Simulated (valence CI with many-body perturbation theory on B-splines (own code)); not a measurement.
## Cn²⁹⁺: M1 decay

Method: valence CI with perturbative core correlation (CI+MBPT): five valence electrons over a frozen Dirac-Fock core [Xe] 4f14 5d10, a basis of 7 s, 7 p, 7 d, 7 f, 4 g, 2 h functions for each j, with the one-electron correlation potential Σ1, the two-electron term Σ2, the three-electron term Σ3, Breit, model QED; selected CI, second order for the rest (own B-spline code, finite nucleus).

No measured spectrum was set against this ion. As an estimate, large intervals hold to a few tenths of a per cent, small ones and those within an open d or f shell to about a per cent. Core correlation moves these levels by up to 29000 cm⁻¹, and in measured spectra 5 to 20 % of such shifts remained as error; rates that hang on mixing are uncertain with them. Among the levels kept, up to 390 cm⁻¹ of a level comes from second order outside the variational space, and about a tenth of that is noise between levels of different J, which matters for small intervals. The start configuration was taken from a lighter ion of the sequence.

Lines 51 to 89 of 89 in falling wavelength, among levels below 125410 cm⁻¹, chosen from the decays that carry over 1 % of a level's rate. Wavelengths and rates use the calculated energies. S is in atomic units (e²a₀⁴ for E2 and M2, e²a₀⁶ for E3), for M1 in squared Bohr magnetons. Weak lines are less certain than strong ones. Lines between different terms over intervals too small for the method are left out, as are lines whose strength nearly cancels. Where a level lies close to another of its J and parity, the split of strength between their lines is uncertain. The highest levels of a list are the least certain.

Levels are named by their leading jj configuration (3d3/2^4 stands for four electrons in 3d with j = 3/2), which in mixed levels can hold well under half, so a name can repeat and another be missing. Letters in brackets count levels of one name in rising energy.

```tsv
λ vac (nm)	Upper	Lower	Type	A (s⁻¹)	S (a.u.)
193.8	(5f5/2^3 5f7/2 6s) J=7/2 [b]	(5f5/2^4 6s) J=5/2	M1	4.62e+03	9.97e+00
191.9	(5f5/2^3 5f7/2^2) J=15/2	(5f5/2^4 5f7/2) J=15/2	M1	4.20e+03	1.76e+01
191.4	(5f5/2^3 5f7/2^2) J=11/2	(5f5/2^4 5f7/2) J=9/2 [a]	M1	3.70e+03	1.15e+01
185.8	(5f5/2^3 5f7/2 6s) J=5/2 [b]	(5f5/2^4 6s) J=5/2	M1	7.33e+02	1.04e+00
184.8	(5f5/2^3 6s^2) J=5/2	(5f5/2^4 5f7/2) J=5/2 [a]	M1	1.04e+03	1.46e+00
179.3	(5f5/2^4 5f7/2) J=5/2 [a]	(5f5/2^5) J=5/2	M1	4.68e+03	6.00e+00
170.8	(5f5/2^3 5f7/2^2) J=3/2	(5f5/2^4 5f7/2) J=1/2	M1	4.69e+03	3.47e+00
170.4	(5f5/2^3 5f7/2 6s) J=5/2 [b]	(5f5/2^4 6s) J=3/2	M1	1.87e+03	2.06e+00
169.8	(5f5/2^4 5f7/2) J=3/2 [a]	(5f5/2^5) J=5/2	M1	2.79e+03	2.02e+00
168.5	(5f5/2^3 6s^2) J=5/2	(5f5/2^4 5f7/2) J=7/2 [a]	M1	6.14e+02	6.53e-01
166.3	(5f5/2^3 5f7/2 6s) J=9/2 [a]	(5f5/2^4 6s) J=7/2	M1	4.87e+03	8.30e+00
161.3	(5f5/2^3 5f7/2^2) J=5/2	(5f5/2^4 5f7/2) J=3/2 [a]	M1	2.74e+03	2.56e+00
158.6	(5f5/2^3 5f7/2 6s) J=3/2 [b]	(5f5/2^4 6s) J=5/2	M1	2.72e+03	1.61e+00
153.7	(5f5/2^3 5f7/2^2) J=3/2	(5f5/2^4 5f7/2) J=3/2 [a]	M1	2.71e+03	1.46e+00
153.6	(5f5/2^3 5f7/2^2) J=5/2	(5f5/2^4 5f7/2) J=5/2 [a]	M1	4.44e+03	3.58e+00
150.6	(5f5/2^3 5f7/2 6s) J=9/2 [b]	(5f5/2^4 6s) J=9/2	M1	3.86e+03	4.89e+00
150.4	(5f5/2^3 5f7/2^2) J=9/2	(5f5/2^4 5f7/2) J=7/2 [a]	M1	9.91e+03	1.25e+01
147.3	(5f5/2^3 5f7/2 6s) J=3/2 [b]	(5f5/2^4 6s) J=3/2	M1	3.42e+02	1.62e-01
147.1	(5f5/2^3 5f7/2 6s) J=5/2 [d]	(5f5/2^4 6s) J=5/2	M1	2.15e+03	1.52e+00
146.6	(5f5/2^3 5f7/2^2) J=3/2	(5f5/2^4 5f7/2) J=5/2 [a]	M1	6.02e+02	2.81e-01
143.9	(5f5/2^3 5f7/2 6s) J=7/2 [a]	(5f5/2^4 6s) J=7/2	M1	4.12e+03	3.64e+00
142.1	(5f5/2^3 5f7/2^2) J=5/2	(5f5/2^4 5f7/2) J=7/2 [a]	M1	3.26e+03	2.08e+00
141.6	(5f5/2^3 5f7/2 6s) J=11/2 [b]	(5f5/2^4 6s) J=9/2	M1	1.30e+03	1.64e+00
137.3	(5f5/2^3 5f7/2 6s) J=5/2 [d]	(5f5/2^4 6s) J=3/2	M1	4.03e+03	2.32e+00
132.1	(5f5/2^3 5f7/2 6s) J=5/2 [a]	(5f5/2^4 6s) J=7/2	M1	1.15e+03	5.89e-01
130.3	(5f5/2^3 5f7/2 6s) J=3/2 [c]	(5f5/2^4 6s) J=3/2	M1	1.91e+03	6.28e-01
126.8	(5f5/2^3 5f7/2 6s) J=7/2 [c]	(5f5/2^4 6s) J=9/2	M1	2.40e+03	1.45e+00
125.0	(5f5/2^3 5f7/2 6s) J=9/2 [b]	(5f5/2^4 6s) J=7/2	M1	1.21e+03	8.72e-01
121.9	(5f5/2^4 5f7/2) J=7/2 [b]	(5f5/2^5) J=5/2	M1	1.96e+02	1.05e-01
119.3	(5f5/2^3 5f7/2 6s) J=5/2 [b]	(5f5/2^4 6s) J=7/2	M1	6.99e+01	2.64e-02
116.1	(5f5/2^3 5f7/2 6s) J=11/2 [c]	(5f5/2^4 6s) J=9/2	M1	1.06e+02	7.40e-02
109.2	(5f5/2^3 5f7/2 6s) J=9/2 [c]	(5f5/2^4 6s) J=9/2	M1	1.86e+02	8.98e-02
108.1	(5f5/2^3 5f7/2 6s) J=7/2 [c]	(5f5/2^4 6s) J=7/2	M1	1.13e+03	4.24e-01
106.3	(5f5/2^3 5f7/2 6s) J=9/2 [d]	(5f5/2^4 6s) J=9/2	M1	1.52e+02	6.76e-02
101.8	(5f5/2^4 5f7/2) J=5/2 [b]	(5f5/2^5) J=5/2	M1	5.88e+02	1.38e-01
95.10	(5f5/2^3 5f7/2 6s) J=9/2 [c]	(5f5/2^4 6s) J=7/2	M1	5.99e+02	1.91e-01
93.31	(5f5/2^4 5f7/2) J=3/2 [b]	(5f5/2^5) J=5/2	M1	1.05e+02	1.26e-02
92.85	(5f5/2^3 5f7/2 6s) J=9/2 [d]	(5f5/2^4 6s) J=7/2	M1	1.71e+02	5.06e-02
80.67	(5f5/2^3 5f7/2^2) J=3/2	(5f5/2^5) J=5/2	M1	1.69e+02	1.32e-02
```

Cost: the calculation behind this needed 28 min on one thread of Arm Neoverse V1. The host was shared, so the time is rough.
